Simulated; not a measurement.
Species: Po LXX. Configuration: [Ne] 3s1.5 3p3 3d0.5 (fractional occupations, a model configuration).

All-electron calculation, scalar-relativistic Kohn-Sham, exchange-only PBE, spin-polarised, spherical densities, finite nucleus; open shells are filled with parallel spins first (spin-orbit coupling, left out, can overturn this in heavy ions); Fermi nuclear charge, rms radius 5.5628 fm. Program: a radial shooting solver on a logarithmic mesh with Libxc functionals.

Energy parts (hartree):
part                   energy
total             -16319.8168
kinetic            19213.5245
electron-nucleus  -36745.5406
Hartree             1402.1365
exchange            -189.9372

Orbitals (lengths in bohr, moments of r in powers of bohr; r(max) is where P^2 peaks; r(90%) holds 90 % of the orbital's charge):
orbital  occ.  eigenvalue (hartree)    r(max)  r(90%)
1s up       1             -3647.476  0.009479  0.0285
1s down     1             -3646.881  0.009479  0.0285
2s up       1             -831.1537   0.05497   0.101
2s down     1             -830.5559   0.05498   0.100
2p up       3             -741.7745   0.04588  0.0959
2p down     3             -741.0607   0.04590  0.0958
3s up       1             -334.2397    0.1489   0.229
3s down   0.5             -332.0227    0.1489   0.229
3p up       3             -308.1990    0.1476   0.232
3p down     0             -306.0128    0.1475   0.232
3d up     0.5             -288.0883    0.1177   0.210
3d down     0             -286.2007    0.1172   0.211
4s up       0             -177.4114    0.2964   0.413
4s down     0             -176.5477    0.2970   0.414
4p up       0             -166.8601    0.3019   0.423
4p down     0             -166.0224    0.3025   0.425

The highest occupied level is 3d up at -7839.3 eV. The configuration is held as typed, so some empty levels lie below it. Summed over all electrons, <r^2> = 0.1739 bohr^2, which gives a Langevin (diamagnetic) susceptibility term of -0.138 x 10^-6 cm^3/mol. Spin moment in Bohr magnetons: 4. The density falls to 0.001 e/bohr^3 at r = 0.49 bohr. The electron density at the nucleus is 3.456e+06 e/bohr^3 (large components only). The spin density at the nucleus is 28686 e/bohr^3 (1s -223, 2s -42, 3s 28951).

The run behind this took 0.11 s of wall time on one thread (processor not recorded).
